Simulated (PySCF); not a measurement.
Dipole response of Po³⁺ (polonium, charge +3)

[Xe] 4f14 5d10 6s2 6p1, 2P determinant. Calculation: PySCF 2.14, in aug-cc-pVQZ-PP with one added diffuse shell each of s, p, d, f, g type with ECP60MDF (8s8p6d4f3g, 117 functions); a scalar-relativistic core potential. Coupled (time-dependent) response in atomic units; α is the mean over directions.

```csv
method,mean α (bohr³),"α xx, yy, zz",C₆ (like pair),S(−4)
wB97M-V,11.07,"10.88, 11.45, 10.88",69.61,27.89
```

S(−4) is the Cauchy moment in α(ω) = α(0) + S(−4) ω² + …

Spin-orbit coupling is absent.

α(iu) at wB97M-V:

```
u (hartree)  α(iu) (bohr³)
          0          11.07
     0.0500          11.00
      0.100          10.80
      0.200          10.08
      0.300          9.116
      0.500          7.143
      0.750          5.285
       1.00          4.075
       1.50          2.700
       2.00          1.955
       3.00          1.170
       5.00         0.5433
```

A single London oscillator, α(iu) = α/(1 + u²/ω²), gives C₆ = (3/4) ω α². Matching the computed C₆ needs ω = 4 × 69.61 / (3 × 11.07²) = 0.757 hartree.

For an ion, C₆ is the dispersion term alone; charge-induced terms of lower order in 1/R come first.

The components differ because the open shell of this determinant is not spherical; for a pure term their mean is the scalar polarisability.

Energies and moments cover only the electrons outside the core potential. Spin-orbit coupling, absent here, splits the open shell strongly.
